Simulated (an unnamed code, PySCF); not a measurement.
Breaking the B1–H3 bond in aminoborane (SMILES BN) (multiplicity 1 held, fragments rigid). Energies count from the point at 1.193 Å.
Geometry at that point (charge 0, multiplicity 1):
```xyz
6

B     -0.776     0.045    -0.003
N      0.609    -0.035     0.002
H     -1.414    -0.963    -0.031
H     -1.294     1.119     0.020
H      1.210     0.773     0.025
H      1.113    -0.907    -0.016
```

R- and RO- levels are restricted; in cc, def2 and unpolarised 6-31G sets they are followed outwards from rest. Unrestricted levels (U-) break spin symmetry where that is lower. Active spaces are followed from a long bond inwards. Curves can end on different states.

Cores are frozen in the correlated methods. Rows in 6-31G* carry no dispersion term and start afresh at each structure (6-31G* with six Cartesian d functions).

Run with the unnamed code; PySCF for 6-31G* rows.

```csv
level,energy at R = 3.817 Å (eV)
U-HF/6-31G*,3.911
U-PBE/cc-pVTZ,4.627
U-r2SCAN/cc-pVTZ,4.565
R-B3LYP/cc-pVTZ,(withheld)
U-CCSD/cc-pVTZ,4.784
R-CCSD(T)/cc-pVTZ,4.270
U-CCSD(T)/cc-pVTZ,4.798
"FIC-MRCISD on CASSCF(2,2)/cc-pVTZ",4.699
"FIC-MRCISD+Q on CASSCF(2,2)/cc-pVTZ",4.764
```

The R-CCSD(T) value lies below the U-CCSD(T) and multireference ones because coupled cluster on a closed-shell reference breaks down at so long a bond: it is a failure of the method, not the bond's true energy.

### Question
Fill in the missing entries.

### Answer

- R-B3LYP/cc-pVTZ, energy at R = 3.817 Å (eV): 5.976

Doubts at one or more of the structures used: a spin-contaminated determinant (U-HF/6-31G*, U-PBE/cc-pVTZ, U-r2SCAN/cc-pVTZ, U-CCSD/cc-pVTZ, U-CCSD(T)/cc-pVTZ); a restricted determinant that unrestricted orbitals would lower (R-B3LYP/cc-pVTZ, R-CCSD(T)/cc-pVTZ); other coupled-cluster roots lie near (R-CCSD(T)/cc-pVTZ); T1 above 0.05 (R-CCSD(T)/cc-pVTZ).
